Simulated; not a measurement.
The numbers below are computed, except where a source is named.
Kinetic energies: the exact non-interacting value of the Kohn-Sham orbitals and orbital-free approximations, in hartree. Species: Li+ [He]; No+ [Rn] 5f14 7s1; Cd+ [Kr] 4d10 5s1; Ag+ [Kr] 4d10; Cm+ [Rn] 5f7 7s2. Level of theory: non-relativistic Kohn-Sham, PBE, spin-polarised, spherical densities, point nucleus (a radial shooting solver on a logarithmic mesh with Libxc functionals). Every spin shell is full or empty, so the densities are truly spherical. Functionals are evaluated on that one density, not self-consistently.

| functional | Li+ | No+ | Cd+ | Ag+ | Cm+ |
|---|---|---|---|---|---|
| exact | 7.21521 | 32788.4 | 5464.50 | 5197.12 | 28391.5 |
| Thomas-Fermi | 6.4970 | 31393 | 5172.2 | 4917.2 | 27160 |
| von Weizsacker | 7.2152 | 10692 | 2301.5 | 2204.1 | 9452.5 |
| TF + vW/9 | 7.2987 | 32581 | 5427.9 | 5162.1 | 28210 |
| TF + vW/5 | 7.9400 | 33531 | 5632.5 | 5358.0 | 29050 |
| LC94 | 7.2710 | 32802 | 5468.7 | 5201.0 | 28404 |
| APBEK | 7.2640 | 32807 | 5471.8 | 5204.0 | 28409 |
| revAPBEK | 7.3278 | 32846 | 5481.8 | 5213.6 | 28444 |
| Perdew 92 | 7.3003 | 32583 | 5428.4 | 5162.6 | 28212 |
| Thakkar | 7.2905 | 32515 | 5434.5 | 5168.9 | 28160 |
| Pearson | 6.9463 | 32539 | 5414.1 | 5148.7 | 28172 |
| LKT | 11.577 | 37553 | 6530.0 | 6218.6 | 32614 |
| PG1 | 11.032 | 36494 | 6302.3 | 6000.5 | 31678 |
| DePristo-Kress | 7.2922 | 32725 | 5460.2 | 5193.0 | 28338 |
| Ernzerhof | 7.5508 | 32641 | 5443.5 | 5177.1 | 28264 |

Time and hardware: 5 timed runs behind this took 0.12 to 0.54 s of wall time each (median 0.33 s), on one thread (processor not recorded).
